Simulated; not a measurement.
Results of a calculation; reference values are marked as such.
Sg+, 105 electrons, occupied as [Rn] 5f14 6d3 7s2.

Level of theory: scalar-relativistic Kohn-Sham, PBE, spin-polarised, spherical densities, finite nucleus; open shells are filled with parallel spins first (spin-orbit coupling, left out, can overturn this in heavy ions); Fermi nuclear charge, rms radius 5.97 fm (estimated from 0.836 A^(1/3) + 0.57 fm); hard spherical wall at 20 bohr (a radial shooting solver on a logarithmic mesh with Libxc functionals).

Energy parts (eV):
total: -1100813.90
kinetic: 1394561.01
electron-nucleus: -2877036.51
Hartree: 398367.60
exchange-correlation: -16706.01

Orbitals (lengths in bohr, moments of r in powers of bohr; r(max) is where P^2 peaks):
orbital,occ.,eigenvalue (eV),r(max)
1s down,1,-165709.7,0.006076
1s up,1,-165709.7,0.006076
2s up,1,-32853.81,0.03813
2s down,1,-32853.75,0.03813
2p up,3,-25611.48,0.03432
2p down,3,-25611.42,0.03432
3s up,1,-8667.315,0.1094
3s down,1,-8667.299,0.1094
3p up,3,-6717.057,0.1161
3p down,3,-6717.040,0.1161
3d up,5,-5388.878,0.09577
3d down,5,-5388.839,0.09577
4s up,1,-2397.378,0.2424
4s down,1,-2397.329,0.2424
4p up,3,-1764.544,0.2667
4p down,3,-1764.500,0.2667
4d up,5,-1258.364,0.2692
4d down,5,-1258.311,0.2692
4f up,7,-766.9061,0.2283
4f down,7,-766.8571,0.2283
5s up,1,-587.8981,0.4875
5s down,1,-587.7768,0.4875
5p up,3,-381.1643,0.5516
5p down,3,-381.0640,0.5517
5d up,5,-202.4046,0.6104
5d down,5,-202.3088,0.6104
6s up,1,-99.9307,0.9986
6s down,1,-99.2830,0.9967
6p up,3,-49.8926,1.220
6p down,3,-48.5842,1.213
5f up,7,-38.9529,0.7034
5f down,7,-38.6294,0.7030
7s up,1,-14.7951,2.430
7s down,1,-13.2724,2.464
6d up,3,-12.5608,1.707
6d down,0,-10.7805,1.696
7p up,0,-7.1612,3.373
7p down,0,-6.3573,3.511

The highest occupied level is 6d up at -12.561 eV. The pressure on the wall is 2.55e-12 GPa. The electron density at the nucleus is 2.341e+07 e/bohr^3 (large components only). Spin moment in Bohr magnetons: 3. Summed over all electrons, <r^2> = 72.04 bohr^2, which gives a Langevin (diamagnetic) susceptibility term of -57.1 x 10^-6 cm^3/mol. The spin density at the nucleus is -8.36 e/bohr^3 (1s -0.03, 2s -4.01, 3s 1.55, 4s 2.33, 5s 1.01, 6s -81.28, 7s 72.07). The density falls to 0.001 e/bohr^3 at r = 4.44 bohr.

Run time: the calculation behind this took 0.48 s on one thread (processor not recorded).
